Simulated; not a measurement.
Spin polarisation of the 5f5 shell in the plutonium ion Pu3+. Start: [Rn] 5f(up 2.5, down 2.5); electrons of 5f are moved from spin down to spin up, other shells keep equal spins. Method: scalar-relativistic Kohn-Sham, SCAN, spin-polarised, spherical densities, finite nucleus; meta-GGA in the generalised Kohn-Sham scheme; Fermi nuclear charge, rms radius of each element as measured or else 0.836 A^(1/3) + 0.57 fm; computed with a radial shooting solver on a logarithmic mesh with Libxc functionals.

moment (Bohr magnetons)  E - E(0) (eV)  e(5f up) (eV)  e(5f down) (eV)  6p down minus up (eV)  6s down minus up (eV)  5d down minus up (eV)
0                                0.000        -28.159          -28.159                  0.000                 0.000                  0.000
1                               -0.178        -28.490          -27.776                  0.126                  0.082                  0.522
2                               -0.716        -28.775          -27.343                  0.307                  0.227                  1.052
3                               -1.614        -29.026          -26.866                  0.573                  0.469                  1.597
4                               -2.877        -29.252          -26.357                  0.924                  0.818                  2.163

At moment 4 the spin-polarisation energy is -2.877 eV and the 5f exchange splitting 2.895 eV, that is 0.724 eV per Bohr magneton; E = -I m^2/4 would give I = 0.719 eV.

Run times: 6 timed runs behind this needed 0.32 to 0.38 s of wall time each (median 0.34 s), on one thread (processor not recorded).
